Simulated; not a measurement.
Reactions of C$_{2}$H$_{5}$GaO (`C[C](=O)[GaH2]`).

Calculated with an electronic-structure code (gas phase, PBE0-D4/def2-TZVP geometries, no zero-point term in ΔE). CBS: MP2 limit from def2 TZ/QZ plus the TZ coupled-cluster correction, frozen cores. This one scheme is used for every species, atoms too. Functionals use def2-TZVPP. B3LYP here is the variant with VWN-RPA as its local correlation; programs differ in this. No spin–orbit coupling; open shells (•) take unrestricted orbitals. Spin–orbit coupling would lower the free atoms: a little for C, O; clearly for Ga. Bonds to Ga are less sure, by a few kJ/mol each and by 10 to 20 or more in all where they break to atoms, as the def2 sets lack core-valence functions. Scalar relativity is left out up to krypton. One conformer a species, not always the lowest.

| reaction | PBE-D4 (kJ/mol) | ωB97X-V (kJ/mol) | B3LYP-D4 (kJ/mol) | PBE0-D4 (kJ/mol) |
| --- | --- | --- | --- | --- |
| `C[C](=O)[GaH2]` → `C[C]=O`• + `[GaH2]`• | 258 | 263 | 246 | 253 |
| `C[C](=O)[GaH2]` + `BO` → `B[O][GaH2]` + `CC=O` | -66 | -84 | -81 | -75 |
| `C[C](=O)[GaH2]` + `C#CN` → `C#CNC(C)=O` + `[GaH3]` | -37 | -45 | -41 | -44 |
| `C[C](=O)[GaH2]` → `[GaH2][CH]1CO1` | 110 | 101 | 119 | 101 |
| `C[C](=O)[GaH2]` + CH₃OH → `C[O][GaH2]` + `CC=O` | -77 | -90 | -87 | -82 |
| `C[C](=O)[GaH2]` → `O=[CH][GaH2]` + `[CH2]` (triplet) | 487 | 486 | 470 | 476 |
| `C[C](=O)[GaH2]` → 2 C• + Ga• + 5 H• + O• | 3249 | 3182 | 3163 | 3175 |
| `C[C](=O)[GaH2]` + `COCCO` → `COCCOC` + `O=[CH][GaH2]` | 94 | 87 | 87 | 94 |

(1) Give the CCSD(T)/CBS values in the same order. (Estimate.)

Largest T1 diagnostic: 0.019, for `C[C]=O`•.

## Answers

(1) The calculation gave: 276, -78, -34, 107, -85, 477, 3174, 95 kJ/mol.

Wall times of runs on species here (3 to 16 atoms): PBE-D4/def2-TZVPP single point (16 runs), 0.5 to 5.5 s each on 2 to 4 threads, plus one NVIDIA H100 GPU for one of the runs; PBE0-D4/def2-TZVP vibrational analysis (13 runs), 1.9 s to 2.7 min each on 2 to 4 threads, plus one NVIDIA H100 GPU for one of the runs. They ran on various AMD EPYC and Arm Neoverse processors (where recorded). Some hosts and some GPUs were shared, and the program was a development build.
